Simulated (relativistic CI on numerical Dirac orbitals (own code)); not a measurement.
**Bh³⁺ (6d4) in a crystal field**

Calculated by Dirac-Coulomb-Breit CI, separate exchange-only KLI orbitals for each configuration, a model potential for QED, valence Slater integrals scaled by 0.8, one configuration in a parametric crystal field (own radial code).

Field parameters in Wybourne normalisation: Oh B⁴₀ = 21Dq, B⁴₄ = √(5/14) B⁴₀. The field is a parameter set, without covalency.

S is read from ⟨S²⟩ = S(S + 1).

Site symmetry Oh; labels are those of the double group. Computed levels in cm⁻¹ above the lowest, in rising order:

| Δ (size of 10Dq) | Lowest | No. 2 | No. 3 | No. 4 | No. 5 | No. 6 | No. 7 | No. 8 |
| --- | --- | --- | --- | --- | --- | --- | --- | --- |
| 7850 | A1 | 7400 T1 | 11314 E | 12372 T2 | 14139 A2 | 14556 T2 | 15741 E | 16157 T1 |
| 14100 | A1 | 7561 T1 | 11397 E | 11870 T2 | 15715 T2 | 15841 A2 | 16382 E | 17612 T1 |
| 20400 | A1 | 7359 T1 | 10985 T2 | 11035 E | 18573 T2 | 18585 E | 19243 A2 | 20190 T1 |
| 26650 | A1 | 6985 T1 | 10292 T2 | 10520 E | 19876 T2 | 19953 E | 23674 A2 | 24057 T2 |
| 32900 | A1 | 6631 T1 | 9810 T2 | 10095 E | 19566 T2 | 19758 E | 28722 A2 | 28836 T2 |
| 39200 | A1 | 6342 T1 | 9470 T2 | 9771 E | 19223 T2 | 19421 E | 29895 A1 | 34180 A2 |

Ground-state S against |10Dq| in cm⁻¹: 7850: 1.42, 14100: 1.27, 20400: 1.15, 26650: 1.07, 32900: 1.02, 39200: 0.99.

No abrupt spin change occurs in this range.
